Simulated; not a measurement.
Reactions of `NB(O)F`.

Computed with an electronic-structure code on PBE0-D4/def2-TZVP structures; ΔE is electronic, products minus reactants. CCSD(T)/CBS is the MP2 limit (def2-TZVPP, def2-QZVPP) plus CCSD(T) − MP2 in def2-TZVPP, frozen cores. This one scheme is used for every species. Functionals use def2-TZVPP. def2 core potentials past Kr. For Br, Sn outer-core shells are correlated without core-valence functions, which leaves a few kJ/mol of doubt a bond. Scalar relativity is left out up to krypton. One conformer a species, not always the lowest.

| reaction | B2PLYP (kJ/mol) |
| --- | --- |
| `NB(O)F` + `NBC1C=C1` → `NB(O)C1C=C1` + `NBF` | 3 |
| `NB(O)F` + CH₃SH → `CSB(N)F` + H₂O | 59 |
| `NB(O)F` + CH₃NH₂ → `CNB(N)O` + H–F | 59 |
| `NB(O)F` + `O[SiH3]` → `NB(O)O[SiH3]` + H–F | 20 |
| `NB(O)F` + CH₃OH → `COB(O)F` + NH₃ | -34 |
| `NB(O)F` + `[F][AlH][NH][SiH3]` → `O[B](F)[AlH][F]` + `NN[SiH3]` | 418 |
| `NB(O)F` + `[SiH3]Br` → `OB(F)[SiH2]Br` + NH₃ | 114 |
| `NB(O)F` + NH₃ → `NB(N)O` + H–F | 63 |
| `NB(O)F` + `N[CH2][SnH3]` → `NCB(N)O` + `[F][SnH3]` | 39 |
| `NB(O)F` + `N[SiH2][SiH2]Cl` → `NB(N)O` + `F[SiH2][SiH2]Cl` | -21 |

(1) Give the CCSD(T)/CBS values in the same order. (Best estimate.)

Largest T1 diagnostic: 0.014, for `O[B](F)[AlH][F]`.

Answers

(1) Computed: 3, 51, 48, 11, -35, 420, 108, 55, 40, -21 kJ/mol.

Wall times of runs on species here (2 to 12 atoms): PBE0-D4/def2-TZVPP single point (26 runs), 0.15 to 6 s each; PBE0-D4/def2-TZVP vibrational analysis (22 runs), 0.8 s to 3.5 min each. They ran on 2 to 4 threads of various AMD EPYC, Arm Neoverse and Intel Xeon processors (where recorded). Some hosts were shared, and the program was a development build.
